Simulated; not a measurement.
Reaction (formal exchange of groups at the Al–Ge bond): `[GeH3][Al]1[CH2][SiH2]1` + CH₄ → `[CH3][Al]1[CH2][SiH2]1` + GeH₄

Program: an electronic-structure code. Geometries: PBE0-D4/def2-TZVP. ΔE: electronic, gas phase. CCSD(T)/CBS is the MP2 limit (def2-TZVPP, def2-QZVPP) plus CCSD(T) − MP2 in def2-TZVPP, frozen cores. This one scheme is used for every species. DFT in def2-TZVPP. B3LYP here is the variant with VWN-RPA as its local correlation; programs differ in this. For Ge outer-core shells are correlated without core-valence functions, which leaves a few kJ/mol of doubt a bond. Scalar relativity is left out up to krypton.

`[GeH3][Al]1[CH2][SiH2]1`:

Z-matrix (Å, degrees):
```
Ge
Al 1 2.471
H 1 1.541 2 109.9
H 1 1.540 2 112.8 3 120.4
H 1 1.540 2 110.8 3 -118.5
C 2 1.959 1 142.3 3 -116.6
Si 2 2.335 1 165.5 3 57.8
H 6 1.097 2 110.3 1 -74.1
H 6 1.089 2 128.1 1 62.8
H 7 1.488 2 130.2 1 87.4
H 7 1.489 2 118.5 1 -77.1
```

CH₄:

```xyz
5

C     0.000    0.000    0.000
H    -0.837    0.217   -0.663
H    -0.186   -0.936    0.525
H     0.109    0.807    0.724
H     0.914   -0.088   -0.587
```

`[CH3][Al]1[CH2][SiH2]1`:

Cartesian coordinates in Å:
```
C 0.753 -2.029 0.935
Al 0.124 -0.292 0.326
C -0.265 0.725 -1.292
Si -0.708 1.880 0.185
H 0.025 -2.803 0.671
H 1.691 -2.288 0.435
H 0.914 -2.063 2.014
H 0.691 1.034 -1.738
H -0.987 0.558 -2.090
H -0.057 3.220 0.231
H -2.182 2.057 0.324
```

GeH₄:

```xyz
5

Ge    0.000    0.000    0.000
H    -0.342    0.197    1.482
H     0.375   -1.467   -0.248
H     1.184    0.901   -0.375
H    -1.216    0.369   -0.859
```

(1) Is it downhill or uphill in electronic energy at CCSD(T)/CBS, and by how much? (An estimate is asked.)

(2) What do these levels give: PBE-D4, B3LYP-D4, B2PLYP, HF/CBS(def2), MP2/CBS(def2), CCSD/CBS(def2)? (Estimate.)

Largest T1 diagnostic among the species: 0.013.

Results:

(1) The program gave: Uphill: ΔE = +10.1 kcal/mol.

(2) The program gave: PBE-D4 11.3, B3LYP-D4 10.0, B2PLYP 9.4, HF/CBS(def2) 8.3, MP2/CBS(def2) 9.3, CCSD/CBS(def2) 9.9 kcal/mol.

Wall times of runs on species here (5 to 11 atoms): PBE-D4/def2-TZVPP single point (4 runs), 0.3 to 4.3 s each on 2 to 4 threads; PBE0-D4/def2-TZVPP single point (4 runs), 0.25 to 4.8 s each on 2 to 4 threads; PBE0-D4/def2-TZVP vibrational analysis (3 runs), 1.7 s to 3.7 min each on 2 threads; CCSD(T)/def2-QZVPP single point (2 runs), 4.8 to 33 s each on 2 threads; MP2/def2-QZVPP single point (2 runs), 35 to 37 s each on 2 to 4 threads; CCSD(T)/def2-TZVPP single point (4 runs), 0.55 s to 8.8 min each on 2 to 4 threads. The processor was Arm Neoverse V1 (where recorded). Some hosts were shared, so the times are rough. The program was a development build.
